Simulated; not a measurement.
A set of 12 reactions (ligand exchange), with CCSD(T)/CBS values in kJ/mol:

```
                                                                reaction      ΔE
                           `C[SiH](Cl)CF` + `BN` → `BN[SiH](C)Cl` + `CF`   -69.9
                       `O[Si](F)(Cl)CS` + HCl → `O[Si](F)(Cl)Cl` + CH₃SH   -85.5
                                 `FB[SiH2]Cl` + NH₃ → `NBF` + `[SiH3]Cl`  -163.2
           `C[SiH2]C1C=N1` + `OC(F)(F)F` → `C[SiH2]OC(F)(F)F` + `C1=NC1`  -101.3
                           `C[B](C)[ZnH]` + CH₃SH → `CSB(C)C` + `[ZnH2]`  -128.7
                    `F[CH2][AlH][F]` + `C[SeH]` → `C[Se][AlH][F]` + `CF`  -147.6
                                        `O[Si]O` + HBr → `O[Si]Br` + H₂O     3.6
          `F[SiH2][CH](F)[SnH3]` + `O=CO` → `O=C[O][SnH3]` + `FC[SiH2]F`   -72.3
       `[CH3][AlH][C](=N)O` + `[SiH3]S` → `[CH3][AlH][S][SiH3]` + `N=CO`  -132.1
         `[SiH3]C#CC=S` + `CN[SiH2]Cl` → `CN([SiH3])[SiH2]Cl` + `C#CC=S`   -12.5
`[CH3][Al]([SiH3])[Br]` + `O[SiH3]` → `[CH3][Al]([SiH3])[O][SiH3]` + HBr     8.5
                   `[NH2][GeH2][NH2]` + `C=N` → `C=[N][GeH2][NH2]` + NH₃     0.6
```

Calculated with an electronic-structure code (gas phase, PBE0-D4/def2-TZVP geometries, no zero-point term in ΔE). CCSD(T)/CBS adds triple-zeta CCSD(T) − MP2 to the extrapolated MP2 energy (def2 sets, frozen cores). This one scheme is used for every species. DFT in def2-TZVPP. B3LYP here is the variant with VWN-RPA as its local correlation; programs differ in this. Elements past krypton have def2 core potentials. For Br, Ge, Se, Sn outer-core shells are correlated without core-valence functions, which leaves a few kJ/mol of doubt a bond. Scalar relativity is left out up to krypton. One conformer a species, not always the lowest.

(1) Give the mean, mean absolute and largest difference (level minus CCSD(T)/CBS, kJ/mol) for: PBE-D4, r2SCAN-D4, PBE0-D4, B3LYP-D4, PBE, r2SCAN, PBE0, B3LYP, MP2/def2-TZVPP, SCS-MP2/def2-TZVPP, CCSD(T)/def2-TZVPP, HF/def2-QZVPP, MP2/def2-QZVPP, CCSD/CBS(def2). (An estimate is asked.)

The largest T1 diagnostic in the set is 0.017, for `O=C[O][SnH3]` (customary mark 0.02).

CCSD(T)/CBS is a level of theory with its own doubt, and the functionals carry their triple-zeta basis error, so these figures describe this set and don't rank the functionals.

Results:

(1) The program gave:
```json
{"level": "PBE-D4", "mean": "4.6", "mean absolute": "6.4", "largest": "13.1"}
{"level": "r2SCAN-D4", "mean": "-0.3", "mean absolute": "3.1", "largest": "7.9"}
{"level": "PBE0-D4", "mean": "1.9", "mean absolute": "4.2", "largest": "7.3"}
{"level": "B3LYP-D4", "mean": "0.2", "mean absolute": "3.0", "largest": "-7.4"}
{"level": "PBE", "mean": "5.9", "mean absolute": "7.3", "largest": "16.0"}
{"level": "r2SCAN", "mean": "0.0", "mean absolute": "3.3", "largest": "9.4"}
{"level": "PBE0", "mean": "3.1", "mean absolute": "4.6", "largest": "11.9"}
{"level": "B3LYP", "mean": "2.2", "mean absolute": "6.2", "largest": "13.1"}
{"level": "MP2/def2-TZVPP", "mean": "-2.3", "mean absolute": "3.4", "largest": "-9.1"}
{"level": "SCS-MP2/def2-TZVPP", "mean": "-1.6", "mean absolute": "3.0", "largest": "-7.7"}
{"level": "CCSD(T)/def2-TZVPP", "mean": "0.6", "mean absolute": "2.3", "largest": "6.9"}
{"level": "HF/def2-QZVPP", "mean": "-5.0", "mean absolute": "8.6", "largest": "-19.9"}
{"level": "MP2/def2-QZVPP", "mean": "-2.8", "mean absolute": "3.1", "largest": "-7.4"}
{"level": "CCSD/CBS(def2)", "mean": "-0.1", "mean absolute": "1.3", "largest": "-3.5"}
```

Wall-clock times of runs on species here (2 to 14 atoms): PBE-D4/def2-TZVPP single point (44 runs), 0.25 to 8.5 s each on 2 to 4 threads, plus one NVIDIA H100 GPU for one of the runs; B3LYP-D4/def2-TZVPP single point (44 runs), 0.25 to 11 s each on 2 to 4 threads, plus one NVIDIA H100 GPU for one of the runs; r2SCAN-D4/def2-TZVPP single point (44 runs), 0.45 to 16 s each on 2 to 4 threads, plus one NVIDIA H100 GPU for one of the runs; CCSD(T)/def2-QZVPP single point (13 runs), 0.95 s to 9.2 min each on 2 to 4 threads; MP2/def2-QZVPP single point (29 runs), 2.8 to 44 s each on 2 to 4 threads, plus one NVIDIA H100 GPU for 2 of the runs; PBE0-D4/def2-TZVP vibrational analysis (35 runs), 0.8 s to 5.2 min each on 2 to 4 threads. They ran on various AMD EPYC, Arm Neoverse and Intel Xeon processors (where recorded). Some hosts and some GPUs were shared, and the program was a development build.
